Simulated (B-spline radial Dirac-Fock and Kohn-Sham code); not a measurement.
Method: ΔSCF Dirac-Fock with Breit, self-energy and vacuum polarisation, finite nucleus, configuration average. Computed with a radial B-spline solver. Free neutral atoms.

**Question.** Order these X-ray lines by photon energy, lowest first.
A. Am Lγ3
B. Rn Lη
C. Fm Lγ5
D. At Lβ4
E. Ru Kα1
F. Cf Lα1

**Answer.** B (12847.0 eV), D (13486.7 eV), F (15656.4 eV), E (19277.8 eV), A (22641.8 eV), C (24682.5 eV).
